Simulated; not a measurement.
Reactions of FGeH6NO2Si, SMILES `[OH][GeH2][NH][SiH](O)F`.

Computed with an electronic-structure code on PBE0-D4/def2-TZVP structures; ΔE is electronic, products minus reactants. CCSD(T)/CBS adds triple-zeta CCSD(T) − MP2 to the extrapolated MP2 energy (def2 sets, frozen cores). This one scheme is used for every species. Functionals use def2-TZVPP. B3LYP here is the variant with VWN-RPA as its local correlation; programs differ in this. For Br, Ge outer-core shells are correlated without core-valence functions, which leaves a few kJ/mol of doubt a bond. Scalar relativity is left out up to krypton. One conformer a species, not always the lowest.

```csv
reaction,B2PLYP (kJ/mol),B3LYP-D4 (kJ/mol)
`[OH][GeH2][NH][SiH](O)F` + `CN[SiH](C)O` → `C[Si@H](O)N[Si@@H](O)F` + `C[NH][GeH2][OH]`,5,6
`[OH][GeH2][NH][SiH](O)F` + `BOBF` → `O[SiH](F)[NH][GeH3]` + `OBOBF`,-93,-95
`[OH][GeH2][NH][SiH](O)F` + `O[SiH2]N[SiH](O)O` → `O[SiH2]N[SiH](O)F` + `[OH][GeH2][NH][SiH](O)O`,3,5
`[OH][GeH2][NH][SiH](O)F` + `B[Si](O)(F)F` → `[BH2][GeH2][OH]` + `O[SiH](F)N[Si](O)(F)F`,-57,-58
`[OH][GeH2][NH][SiH](O)F` + `[SiH3]Br` → `[OH][GeH2][Br]` + `O[SiH](F)N[SiH3]`,-19,-20
`[OH][GeH2][NH][SiH](O)F` + `O[SiH2]C[SiH](O)Cl` → `O[Si@H](Cl)C[Si@@H](O)F` + `O[SiH2][NH][GeH2][OH]`,16,17
`[OH][GeH2][NH][SiH](O)F` + `FC[SiH2]Br` → `O[SiH](F)[SiH2]Br` + `[OH][GeH2][NH]CF`,112,107
`[OH][GeH2][NH][SiH](O)F` + CH₃SH → `CS[SiH](O)F` + `[NH2][GeH2][OH]`,36,37
`[OH][GeH2][NH][SiH](O)F` + H–F → `[OH][GeH2][F]` + `N[SiH](O)F`,-48,-42
`[OH][GeH2][NH][SiH](O)F` + H–F → `O[SiH](F)F` + `[NH2][GeH2][OH]`,-68,-60
```

Question: Give the CCSD(T)/CBS values in the same order. (An estimate is asked.)

Answer: the program gave: 5, -89, 4, -59, -12, 16, 115, 36, -32, -58 kJ/mol.

Largest T1 diagnostic: 0.014, for `OBOBF`.

Wall-clock times of runs on species here (2 to 15 atoms): PBE0-D4/def2-TZVPP single point (29 runs), 0.15 to 14 s each on 2 to 4 threads, plus one NVIDIA H100 GPU for 9 of the runs; PBE0-D4/def2-TZVP vibrational analysis (18 runs), 1.2 s to 3.7 min each on 2 to 4 threads, plus one NVIDIA H100 GPU for 2 of the runs. They ran on various AMD EPYC, Arm Neoverse and Intel Xeon processors (where recorded). Some hosts and some GPUs were shared with other jobs. The program was a development build.
